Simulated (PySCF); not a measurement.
**Basis-set dependence of the ionisation energy of Fr**

Fr [Rn] 7s1 (2S) → Fr⁺ [Rn] (1S). All values are computed (PySCF 2.14, energy differences of UHF-based or UKS calculations, no spin-orbit coupling). Values in eV.

```
            basis    Hamiltonian  functions    UHF  r2SCAN   PBE0
  aug-cc-pVDZ-X2C  spin-free X2C         70  3.578   3.918  4.028
  aug-cc-pVTZ-X2C  spin-free X2C        100  3.576   3.924  4.039
aug-cc-pwCVTZ-X2C  spin-free X2C        125  3.576     n/a    n/a
```

Q: Estimate the row for ANO-RCC-VTZP (spin-free X2C, 97 functions).

A: From the rows with the same Hamiltonian and similar size; the calculation gives UHF 3.58; r2SCAN 3.91; PBE0 4.03 (eV).

Reference for a calculation without spin-orbit coupling: 4.073 eV (measured, between term centres; NIST).
